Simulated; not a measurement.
Hs II, 107 electrons, occupied as [Rn] 5f14 6d5 7s2. Method: scalar-relativistic Kohn-Sham, LDA (Slater exchange, VWN5 correlation), spin-polarised, spherical densities, finite nucleus; open shells are filled with parallel spins first (spin-orbit coupling, left out, can overturn this in heavy ions); Fermi nuclear charge, rms radius 5.97 fm (estimated from 0.836 A^(1/3) + 0.57 fm); hard spherical wall at 15 bohr; computed with a radial shooting solver on a logarithmic mesh with Libxc functionals.

Unscreened Slater integrals over Kohn-Sham orbitals (hartree). They are taken over the spin-up orbitals. Empty in this configuration: 7p.

integral       value
F0(6d,6d)    0.46711
F2(6d,6d)    0.24687
F4(6d,6d)    0.16422
F0(6d,7s)    0.39129
G2(6d,7s)    0.14519
F0(6d,5f)    0.58835
F2(6d,5f)    0.17034
F4(6d,5f)   0.084216
G1(6d,5f)   0.063690
G3(6d,5f)   0.054697
G5(6d,5f)   0.043351
F0(6d,6p)    0.54473
F2(6d,6p)    0.26041
G1(6d,6p)    0.28670
G3(6d,6p)    0.17996
F0(6d,7p)    0.29859
F2(6d,7p)    0.10985
G1(6d,7p)   0.061337
G3(6d,7p)   0.046760
F0(7s,7s)    0.35160
F0(7s,5f)    0.44749
G3(7s,5f)   0.020412
F0(7s,6p)    0.42615
G1(7s,6p)   0.049526
F0(7s,7p)    0.28313
G1(7s,7p)    0.14572
F0(5f,5f)     1.1253
F2(5f,5f)    0.56929
F4(5f,5f)    0.37741
F6(5f,5f)    0.27956
F0(5f,6p)    0.81316
F2(5f,6p)    0.33271
G2(5f,6p)    0.17354
G4(5f,6p)    0.13531
F0(5f,7p)    0.32260
F2(5f,7p)   0.044003
G2(5f,7p)   0.010396
G4(5f,7p)  0.0093540
F0(6p,6p)    0.69586
F2(6p,6p)    0.38124
F0(6p,7p)    0.31270
F2(6p,7p)   0.072981
G0(6p,7p)   0.011872
G2(6p,7p)   0.016537
F0(7p,7p)    0.24795
F2(7p,7p)    0.13574

Derived for the open shells (J is the average intra-shell exchange parameter used in DFT+U). 6d: Racah B = F2/49 - 5 F4/441 = 0.003176 hartree, C = 35 F4/441 = 0.01303 hartree, C/B = 4.10, F4/F2 = 0.665, J = (F2 + F4)/14 = 0.02936 hartree.

Timing: the calculation behind this needed 0.38 s of wall time on one thread (processor not recorded).
